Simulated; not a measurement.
# What each rung costs, and what it gives

The pair of HCN (SMILES C#N, atoms 1–3) and SiNH5 (SMILES [SiH3]N, atoms 4–10), both closed shells, in one local arrangement (a lower one may exist), relaxed at PBE0-D4/def2-TZVP:

| atom | x (Å) | y (Å) | z (Å) |
| --- | --- | --- | --- |
| C1 | 0.1938 | 0.0389 | -2.5444 |
| N2 | 0.1901 | -1.0194 | -2.1067 |
| H3 | 0.1966 | 1.0286 | -2.9485 |
| Si4 | 0.1033 | 0.6118 | 1.1360 |
| N5 | -0.2244 | -1.0707 | 1.1066 |
| H6 | -0.0848 | 1.0885 | 2.5312 |
| H7 | 1.5050 | 0.8484 | 0.6998 |
| H8 | -0.7579 | 1.4685 | 0.2585 |
| H9 | -0.1176 | -1.5663 | 0.2335 |
| H10 | -1.0043 | -1.4285 | 1.6338 |

Interaction energies are counterpoise-corrected; the time is that of the whole pair.

Program: an electronic-structure code. Basis: as named in each row. Cores are frozen in the correlated methods. B3LYP uses VWN-RPA correlation. Extrapolation: Hartree–Fock as exp(−7.88 √X), correlation as X^−2.97.

Times are rough, for one single point on 4 threads of a shared host (Arm Neoverse V1).

The estimate by CCSD(T) at an estimated basis limit (MP2 extrapolated from triple and quadruple zeta, plus CCSD(T) − MP2 in triple zeta) is -0.135 eV.

```
   method        basis  time (s)  interaction energy (eV)  method less estimate
       HF       STO-3G   under 1                    0.013                 0.148
   PBE-D4       STO-3G   under 1                   -0.090                 0.045
    SPW92     def2-SVP   under 1                   -0.194                -0.059
 B3LYP-D4        6-31G   under 1                   -0.138                -0.003
   PBE-D4     def2-SVP   under 1                   -0.145                -0.010
  PBE0-D4     def2-SVP   under 1                   -0.141                -0.006
  CCSD(T)     def2-SVP         2                   -0.081                 0.055
   PBE-D4  def2-TZVPPD         2                   -0.148                -0.012
revPBE-D4  def2-TZVPPD         2                   -0.128                 0.007
  BLYP-D4  def2-TZVPPD         2                   -0.132                 0.003
 HSE06-D4  def2-TZVPPD         2                   -0.140                -0.005
 B3LYP-D4  def2-TZVPPD         2                   -0.138                -0.002
  PBE0-D4  def2-TZVPPD         2                   -0.141                -0.006
  wB97M-V     def2-SVP         3                   -0.136                -0.001
r2SCAN-D4  def2-TZVPPD         3                   -0.140                -0.005
   B2PLYP  def2-TZVPPD         5                   -0.090                 0.046
  wB97X-V  def2-TZVPPD         6                   -0.135                 0.000
   B97M-V  def2-TZVPPD         7                   -0.145                -0.010
  wB97M-V  def2-TZVPPD         7                   -0.136                -0.001
      MP2  def2-QZVPPD        16                   -0.140                -0.005
  CCSD(T)  def2-TZVPPD        93                   -0.121                 0.014
```

No T1 diagnostic of these runs exceeds 0.015.
